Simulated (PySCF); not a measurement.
How PBE and CAM-B3LYP compare on the dipole moment of molecules with a metal or metalloid centre.

Values in D, from PySCF. Where two bases are given, the first is that of PBE. CAM-B3LYP is a level with its own limits.

```tsv
system	basis	PBE	CAM-B3LYP	PBE − CAM-B3LYP
Ge(Cl)(Br)2(Et) singlet	def2-TZVP	2.71	2.77	-0.05
Sn(OH)2(OMe)(NH2) singlet	def2-TZVP	0.76	0.84	-0.08
Zn(Br)(NH2) singlet	def2-TZVP	2.18	2.24	-0.06
Al(F)2(SeH) singlet	def2-TZVP	1.51	1.47	0.04
Si(Cl)(SiH3)3 singlet	def2-TZVP	1.25	1.45	-0.20
B(OMe)(SiH3)2 singlet	def2-TZVP	2.40	2.35	0.05
C[Si](C)(C)CB(O)O singlet	def2-SVP	2.43	2.67	-0.23
Al(Br)3 singlet	def2-TZVP	0.00	0.00	0.00
Ge(Br)(OH) singlet	def2-TZVP	3.09	3.41	-0.32
Ge(F)3(SiMe3) singlet	def2-SVP	7.15	7.63	-0.48
Al(GeH3)(OH)2 singlet	def2-TZVP	2.55	2.77	-0.22
Ga(CF3)2(Cl) singlet	def2-TZVP	0.15	0.37	-0.22
Al(OH)3(py) singlet	def2-SVP	4.59	4.75	-0.16
C[SiH](C)CC[SiH2]N singlet	def2-SVP	1.38	1.27	0.11
[CH3][Ge]([CH3])([CH3])[SiH2]N singlet	def2-SVP	1.17	1.14	0.02
Se(Et)(OSiH3) singlet	def2-TZVP	1.65	1.75	-0.10
C[Si](C)(C)/C=C/B(O)O singlet	def2-SVP	1.18	1.25	-0.07
Ga(H)(Me)2(NH3) singlet	def2-TZVP	4.65	4.71	-0.06
Ge(F)2(OH)2 singlet	def2-TZVP	0.13	0.22	-0.08
Sn(Cl)4 singlet	def2-TZVP	0.00	0.00	0.00
B(I)3 singlet	def2-TZVP	0.00	0.00	0.00
Ge(NH2)(SH) singlet	def2-TZVP	1.54	1.63	-0.09
Cd(Br)(SiMe3) singlet	def2-TZVP	4.73	4.95	-0.23
Si(Et)(OH)(OMe)(NH2) singlet	def2-SVP	0.22	0.19	0.03
```

The mean difference from CAM-B3LYP is -0.10 D (median -0.07) and the mean absolute one 0.12 D (median 0.08); PBE lies above in 6 and below in 18 of 24 cases. It is closest for B(I)3 singlet (0.00), Al(Br)3 singlet (0.00), Sn(Cl)4 singlet (0.00) and furthest off for Ge(F)3(SiMe3) singlet (-0.48), Ge(Br)(OH) singlet (-0.32), C[Si](C)(C)CB(O)O singlet (-0.23).
